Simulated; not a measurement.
The fermium ion Fm69+, configuration [Ar] 3d10 4s2 4p1. All-electron calculation, non-relativistic Kohn-Sham, LDA (Slater exchange, Perdew-Wang correlation), spin-unpolarised, spherical densities, point nucleus; relativity is left out, which matters for an element this heavy. Program: a radial shooting solver on a logarithmic mesh with Libxc functionals. Some entries of the table are withheld. Estimate them.

orbital  occ.  eigenvalue (eV)  <1/r> (bohr^-1)  r(max) (bohr)
1s          2        -123900.4            99.40        0.01004
2s          2        -25490.12            23.72        0.05414
2p          6              (1)              (2)        0.04183
3s          2        -9613.118            9.650         0.1438
3p          6              (3)            9.614         0.1343
3d         10              (4)            9.541         0.1039
4s          2        -4971.021            5.071         0.2891
4p          1        -4841.859            5.031         0.2827

Answer. 
(1) 2p eigenvalue (eV): -24890.30
(2) 2p <1/r> (bohr^-1): 23.76
(3) 3p eigenvalue (eV): -9329.791
(4) 3d eigenvalue (eV): -8814.088

Timing: the run behind this took 0.07 s of wall time on one thread (processor not recorded).
